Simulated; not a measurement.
Input (CCSD(T)/aug-cc-pV(D+d)Z):
A basis named .json is the Basis Set Exchange file of that set.

Input:
```yaml
crystal:
  periodic: [false, false, false]
  atoms:
    - {symbol: Si, position_ang: [-0.00000000, -0.00000000, -1.76183866]}
    - {symbol: C, position_ang: [0.00000000, 0.00000000, 0.00000000]}
    - {symbol: Si, position_ang: [0.00000000, 0.00000000, 1.76183866]}
basis:
  gaussian:
    orbitals: aug-cc-pV_D+d_Z.json
total_charge: 1
magnetization: {spin_polarized: true, initial_magnetization: 1}
correlation: {method: ccsd_t, electrons: outside_noble_gas}
output: {forces: true}
```

Output:

```
Functional definition: HF
integrals: 0.15 GiB planned
936 factors; integrals over basis functions are off by at most 5.4e-4 eV
mean field: 0.31 GiB planned
mean field evaluation 1: about -16731.6933 eV, gradient 4.5e1 eV
mean field evaluation 2: about -16731.7048 eV, gradient 4.5e1 eV
mean field evaluation 4: about -16742.8345 eV, gradient 3.9e0 eV
mean field evaluation 8: about -16743.0011 eV, gradient 1.9e-1 eV
mean field evaluation 16: about -16743.1738 eV, gradient 1.2e0 eV
mean field evaluation 32: about -16744.6968 eV, gradient 6.3e-2 eV
mean field evaluation 64: about -16743.0012 eV, gradient 1.8e-1 eV
mean field evaluation 96: about -16744.6973 eV, gradient 1.5e-2 eV
mean field evaluation 128: about -16744.6972 eV, gradient 4.8e-2 eV
mean field evaluation 160: about -16741.4079 eV, gradient 4.8e-1 eV
mean field evaluation 192: about -16744.5559 eV, gradient 1.0e0 eV
mean field evaluation 224: about -16736.2061 eV, gradient 2.9e1 eV
mean field evaluation 256: about -16743.8572 eV, gradient 4.9e0 eV
mean field evaluation 288: about -16744.6973 eV, gradient 1.6e-2 eV
mean field evaluation 320: about -16742.9383 eV, gradient 1.2e0 eV
mean field evaluation 352: about -16741.3925 eV, gradient 6.3e-2 eV
mean field evaluation 384: about -16741.8551 eV, gradient 2.9e-3 eV
mean field evaluation 416: about -16741.4778 eV, gradient 5.7e-4 eV
mean field evaluation 448: about -16739.9593 eV, gradient 1.9e1 eV
mean field evaluation 480: about -16742.3965 eV, gradient 7.5e-3 eV
mean field evaluation 512: about -16741.8870 eV, gradient 5.5e-1 eV
mean field evaluation 544: about -16741.3926 eV, gradient 5.7e-4 eV
mean field evaluation 576: about -16740.9248 eV, gradient 1.1e0 eV
mean field evaluation 608: about -16740.4349 eV, gradient 6.3e-3 eV
mean field evaluation 640: about -16739.4167 eV, gradient 7.8e0 eV
mean field evaluation 672: about -16738.5307 eV, gradient 1.9e-2 eV
mean field evaluation 704: about -16741.8551 eV, gradient 1.1e-2 eV
mean field evaluation 736: about -16741.4778 eV, gradient 5.1e-3 eV
mean field evaluation 768: about -16738.8290 eV, gradient 4.7e0 eV
mean field evaluation 800: about -16742.9923 eV, gradient 1.8e-1 eV
mean field evaluation 832: about -16742.3882 eV, gradient 4.6e-1 eV
mean field evaluation 864: about -16741.3927 eV, gradient 4.1e-2 eV
mean field evaluation 896: about -16740.4352 eV, gradient 9.0e-2 eV
mean field evaluation 928: about -16741.7628 eV, gradient 1.6e-2 eV
mean field evaluation 960: about -16740.3420 eV, gradient 1.1e-1 eV
mean field evaluation 992: about -16740.4430 eV, gradient 2.3e-2 eV
mean field evaluation 1024: about -16741.0524 eV, gradient 1.2e1 eV
mean field evaluation 1056: about -16744.1096 eV, gradient 4.0e0 eV
mean field evaluation 1088: about -16744.6966 eV, gradient 8.8e-2 eV
mean field evaluation 1120: about -16744.5085 eV, gradient 1.3e0 eV
mean field evaluation 1152: about -16741.3881 eV, gradient 4.0e-1 eV
mean field evaluation 1184: about -16741.8934 eV, gradient 1.4e-3 eV
mean field evaluation 1216: about -16740.3041 eV, gradient 6.7e-1 eV
mean field evaluation 1248: about -16740.9384 eV, gradient 1.6e0 eV
mean field evaluation 1280: about -16740.9852 eV, gradient 3.5e-3 eV
mean field evaluation 1312: about -16741.4260 eV, gradient 1.2e0 eV
mean field evaluation 1344: about -16743.8491 eV, gradient 4.3e0 eV
mean field evaluation 1376: about -16744.6973 eV, gradient 4.3e-4 eV
mean field evaluation 1408: about -16744.6831 eV, gradient 5.3e-1 eV
mean field evaluation 1440: about -16742.3965 eV, gradient 1.4e-3 eV
mean field evaluation 1472: about -16741.7628 eV, gradient 3.7e-4 eV
mean field evaluation 1504: about -16740.4349 eV, gradient 1.7e-2 eV
mean field evaluation 1536: about -16740.0313 eV, gradient 3.6e0 eV
mean field evaluation 1568: about -16742.2857 eV, gradient 1.7e0 eV
mean field evaluation 1600: about -16741.4154 eV, gradient 2.0e-1 eV
mean field evaluation 1632: about -16741.3926 eV, gradient 8.1e-3 eV
mean field evaluation 1664: about -16739.1542 eV, gradient 2.3e-2 eV
mean field evaluation 1696: about -16740.4858 eV, gradient 6.7e0 eV
mean field evaluation 1728: about -16744.6973 eV, gradient 3.3e-4 eV
mean field evaluation 1760: about -16744.6238 eV, gradient 1.4e0 eV
mean field evaluation 1792: about -16741.8934 eV, gradient 2.2e-3 eV
mean field evaluation 1824: about -16741.1183 eV, gradient 3.3e0 eV
mean field evaluation 1856: about -16740.9852 eV, gradient 1.6e-2 eV
mean field evaluation 1888: about -16741.7628 eV, gradient 1.3e-4 eV
mean field -16744.69727440 eV, -615.3562748708 hartree, gradient 2.0e-6 eV, S^2 0.763041; 25 other end points of the search recorded, 0 dependent functions left out
determinant -16744.69727440 eV, -615.3562748708 hartree, with singles and doubles -16752.09605150 eV, -615.6281749139 hartree
determinant -16743.00482835 eV, -615.2940786257 hartree, with singles and doubles -16751.37354646 eV, -615.6016233435 hartree
determinant -16742.39647450 eV, -615.2717220340 hartree, with singles and doubles -16749.06957447 eV, -615.5169539346 hartree
determinant -16741.89335385 eV, -615.2532326911 hartree, with singles and doubles -16748.97320158 eV, -615.5134122964 hartree
determinant -16741.85514119 eV, -615.2518284017 hartree, with singles and doubles -16749.01786414 eV, -615.5150536151 hartree
determinant -16741.76283718 eV, -615.2484362919 hartree, with singles and doubles -16748.88979646 eV, -615.5103472145 hartree
determinant -16741.47778353 eV, -615.2379607634 hartree, with singles and doubles -16748.91719893 eV, -615.5113542369 hartree
determinant -16741.41722384 eV, -615.2357352358 hartree, with singles and doubles -16748.69814476 eV, -615.5033041447 hartree
determinant -16741.39263569 eV, -615.2348316380 hartree, with singles and doubles -16748.61599019 eV, -615.5002850198 hartree
11 core orbitals not correlated
reference -16744.69727440 eV, -615.3562748708 hartree; 6, 5 occupied and 70, 71 virtual orbitals, 936 factors
densities: 0.65 GiB planned
second order -6.30575154 eV of doubles, -0.00000000 eV of singles
coupled cluster: 0.43 GiB planned
cycle   1  -7.36950866 eV  change   -1.4e-1 eV  update   1.8e-2
cycle   2  -7.37741408 eV  change   -7.9e-3 eV  update   4.4e-3
cycle   3  -7.37865488 eV  change   -1.2e-3 eV  update   1.2e-3
cycle   4  -7.37941164 eV  change   -7.6e-4 eV  update   4.2e-4
cycle   5  -7.37956104 eV  change   -1.5e-4 eV  update   1.8e-4
cycle   6  -7.37963483 eV  change   -7.4e-5 eV  update   8.3e-5
cycle   7  -7.37964843 eV  change   -1.4e-5 eV  update   3.0e-5
cycle   8  -7.37965614 eV  change   -7.7e-6 eV  update   1.1e-5
cycle   9  -7.37965330 eV  change    2.8e-6 eV  update   3.6e-6
cycle  10  -7.37965253 eV  change    7.7e-7 eV  update   1.2e-6
cycle  11  -7.37965235 eV  change    1.8e-7 eV  update   4.6e-7
cycle  12  -7.37965223 eV  change    1.2e-7 eV  update   1.9e-7
cycle  13  -7.37965225 eV  change   -1.7e-8 eV  update   8.0e-8
perturbative correction -0.37047436 eV, -0.0136146816 hartree
the calculation of the forces begins
Total energy: -16752.44740101 eV, -615.6410867704 hartree
Atom 0 at    -0.000000    -0.000000    -1.761839 Å, force    -0.000000    -0.000000    -0.620319 eV/Å
Atom 1 at     0.000000     0.000000     0.000000 Å, force     0.000000    -0.000000     0.000000 eV/Å
Atom 2 at     0.000000     0.000000     1.761839 Å, force    -0.000000     0.000000     0.620319 eV/Å
Dipole moment:     0.000000     0.000000    -0.000000 e Å
```
